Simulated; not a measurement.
Values are calculated unless marked as measured or tabulated.
W2+, configuration [Xe] 4f14 5d4 (the NIST ground configuration). Level of theory: Dirac Kohn-Sham, PBE, spin-unpolarised, spherical densities, point nucleus; open shells are shared between the two j in proportion to 2j + 1; speed of light set to 1370.36 atomic units (10 times the physical value, a model run) (a radial shooting solver on a logarithmic mesh with Libxc functionals).

Unscreened Slater integrals over Kohn-Sham orbitals (hartree). Large and small components are both included.

\begin{tabular}{lr}
integral & value \\ \hline
F0(5d5/2,5d5/2) & 0.49285 \\
F2(5d5/2,5d5/2) & 0.25382 \\
F4(5d5/2,5d5/2) & 0.16663 \\
F0(5d5/2,5d3/2) & 0.49293 \\
F2(5d5/2,5d3/2) & 0.25386 \\
G2(5d5/2,5d3/2) & 0.25386 \\
G4(5d5/2,5d3/2) & 0.16665 \\
F0(5d5/2,5p3/2) & 0.56803 \\
F2(5d5/2,5p3/2) & 0.27793 \\
G1(5d5/2,5p3/2) & 0.33500 \\
G3(5d5/2,5p3/2) & 0.20593 \\
F0(5d5/2,5p1/2) & 0.56815 \\
G3(5d5/2,5p1/2) & 0.20582 \\
F0(5d3/2,5d3/2) & 0.49300 \\
F2(5d3/2,5d3/2) & 0.25390 \\
F0(5d3/2,5p3/2) & 0.56814 \\
F2(5d3/2,5p3/2) & 0.27803 \\
G1(5d3/2,5p3/2) & 0.33517 \\
G3(5d3/2,5p3/2) & 0.20604 \\
F0(5d3/2,5p1/2) & 0.56827 \\
G1(5d3/2,5p1/2) & 0.33499 \\
F0(5p3/2,5p3/2) & 0.69616 \\
F2(5p3/2,5p3/2) & 0.37552 \\
F0(5p3/2,5p1/2) & 0.69641 \\
G2(5p3/2,5p1/2) & 0.37566 \\
F0(5p1/2,5p1/2) & 0.69666 \\
\end{tabular}

The run behind this took 0.24 s (wall time) on one thread (processor not recorded).
